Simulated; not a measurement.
Reactions of `C=N[SiH](O)Br`.

Computed with an electronic-structure code on PBE0-D4/def2-TZVP structures; ΔE is electronic, products minus reactants. CCSD(T)/CBS is the MP2 limit (def2-TZVPP, def2-QZVPP) plus CCSD(T) − MP2 in def2-TZVPP, frozen cores. This one scheme is used for every species. For Br, Ga outer-core shells are correlated without core-valence functions, which leaves a few kJ/mol of doubt a bond. Scalar relativity is left out up to krypton. Each species was taken in one conformer, which may not be the lowest. Close contacts that the SMILES don't draw, and that count in the energies: Br···B 2.40 Å in `B[SiH](Br)N=C`.

```tsv
reaction	HF/CBS(def2) (kcal/mol)	MP2/CBS(def2) (kcal/mol)	CCSD/CBS(def2) (kcal/mol)	CCSD(T)/CBS(def2) (kcal/mol)
`C=N[SiH](O)Br` + NH₃ → `C=N[SiH](N)O` + HBr	8.0	10.7	9.1	9.4
`C=N[SiH](O)Br` + H₂ → `C=N[SiH2]Br` + H₂O	20.4	23.3	21.2	21.8
`C=N[SiH](O)Br` + CH₃OH → `CO[SiH](O)Br` + `C=N`	-16.8	-15.4	-16.1	-15.9
`C=N[SiH](O)Br` + HCl → `O[SiH](Cl)Br` + `C=N`	-12.1	-12.6	-12.4	-12.4
`C=N[SiH](O)Br` + H₂O → `O[SiH](O)Br` + `C=N`	-17.1	-13.6	-14.9	-14.5
`C=N[SiH](O)Br` + BH₃ → `B[SiH](Br)N=C` + H₂O	42.1	28.3	29.5	27.3
`C=N[SiH](O)Br` + H–F → `C=N[SiH](O)F` + HBr	-17.6	-9.9	-12.6	-11.8
`C=N[SiH](O)Br` + CH₄ → `C[SiH](O)Br` + `C=N`	13.0	12.4	11.2	11.3
`C=N[SiH](O)Br` + `[GaH3]` → `C=N[SiH](O)[GaH2]` + HBr	29.1	27.1	25.0	24.6
`C=N[SiH](O)Br` + `O[SiH3]` → `O[SiH](Br)O[SiH3]` + `C=N`	-22.1	-19.2	-20.5	-20.0
```

Largest T1 diagnostic: 0.014, for `C=N[SiH](O)[GaH2]`.

Wall-clock times of runs on species here (2 to 11 atoms): PBE0-D4/def2-TZVPP single point (23 runs), 0.05 to 7 s each on 2 to 4 threads; MP2/def2-QZVPP single point (12 runs), 4.3 to 48 s each on 2 to 4 threads, plus one NVIDIA H100 GPU for 2 of the runs. They ran on various AMD EPYC, Arm Neoverse and Intel Xeon processors (where recorded). Some hosts and some GPUs were shared, and the program was a development build.
